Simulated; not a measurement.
```yaml
crystal:
  periodic: [false, false, false]
  atoms:
    - {symbol: Be, position_ang: [0.578883, 2.477360, 1.019057]}
    - {symbol: S, position_ang: [0.639368, 3.177813, -0.744554]}
    - {symbol: Be, position_ang: [-0.934875, 2.248647, -1.257862]}
    - {symbol: S, position_ang: [-2.500502, 1.300736, -1.762708]}
    - {symbol: Be, position_ang: [-1.506277, -0.232715, -2.276351]}
    - {symbol: S, position_ang: [-0.503080, -1.769053, -2.763099]}
    - {symbol: Be, position_ang: [-0.590660, -2.476418, -1.003890]}
    - {symbol: S, position_ang: [-0.664638, -3.154610, 0.767265]}
    - {symbol: Be, position_ang: [0.927515, -2.245166, 1.257482]}
    - {symbol: S, position_ang: [2.508568, -1.307129, 1.729599]}
    - {symbol: Be, position_ang: [1.525714, 0.226975, 2.261969]}
    - {symbol: S, position_ang: [0.519994, 1.753549, 2.773090]}
basis:
  gaussian: {orbitals: def2-TZVP, final_grid: {core_spheres: 1, valence_spheres: 1, degree: 3}}
total_charge: 1
magnetization: {spin_polarized: true, initial_magnetization: 1}
hamiltonian: {xc: {name: wB97M-V}}
scf: {omitted_lower_state_checks: [starts]}
output: {forces: true}
```

```sh
$ dft run in.yaml --threads 4 --pin off --events-out ev --progress --plain --max-ram 4787MiB
```

Does this run fit into the memory that it is given?

No. It has 336 basis functions, and the program plans for 7 GiB where 5 GiB are given.

Time and hardware: the calculation behind this (12 atoms in its input) lasted 4.4 s of wall time on 4 threads of Arm Neoverse V2. The host was shared, and the program was a development build.
